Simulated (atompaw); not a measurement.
# tungsten (W): PAW (atompaw) pseudisation with PBEsol, scalar-relativistic reference atom.

```
Element                 : W (Z = 74)
Generator               : atompaw 4.2.0.5
Type                    : PAW
Functional              : PBEsol
Relativity              : scalar-relativistic
Frozen core             : [Kr] 4d10 4f14
Valence charge          : 14
Reference configuration : 5s2 5p6 5d4 6s2 6p0
Partial waves           : 5s (bound): rc 1.90 bohr; 6s (bound): rc 2.10 bohr; 5p (bound): rc 2.10 bohr; 6p (bound, empty): rc 2.10 bohr; 5d (bound): rc 2.10 bohr; 5d channel at 3.1 Ry: rc 1.60 bohr
Local potential         : troulliermartins scheme with l = 3 at 1 Ry, radius 1.80 bohr
Core correction         : smooth core density matched at 1.70 bohr
Augmentation charge     : besselshape compensation charge, radius 1.70 bohr; PAW radius 2.10 bohr; waves and projectors: custom polynom vanderbiltortho
```

All-electron outer shells of the reference configuration (PBEsol, scalar-relativistic, ld1.x):

```json
{"shell": "4d", "level (eV)": "-238.27", "outermost node (bohr)": "0.22", "outermost maximum (bohr)": "0.45"}
{"shell": "5s", "level (eV)": "-79.11", "outermost node (bohr)": "0.53", "outermost maximum (bohr)": "0.96"}
{"shell": "5p", "level (eV)": "-43.22", "outermost node (bohr)": "0.57", "outermost maximum (bohr)": "1.09"}
{"shell": "4f", "level (eV)": "-33.24", "outermost node (bohr)": "–", "outermost maximum (bohr)": "0.43"}
{"shell": "6s", "level (eV)": "-5.75", "outermost node (bohr)": "1.28", "outermost maximum (bohr)": "2.64"}
{"shell": "5d", "level (eV)": "-4.51", "outermost node (bohr)": "0.63", "outermost maximum (bohr)": "1.49"}
{"shell": "6p", "level (eV)": "-1.33", "outermost node (bohr)": "1.54", "outermost maximum (bohr)": "3.70"}
```

(1) Is a potential produced?

Results:

(1) No. atompaw 4.2.0.5 stopped with "atompaw: The overlap operator has at least one negative eigenvalue!": the overlap operator built from these waves and projectors is not positive definite.

Time and hardware: the atompaw run behind this lasted 9.9 s of wall time on one thread (processor not recorded).
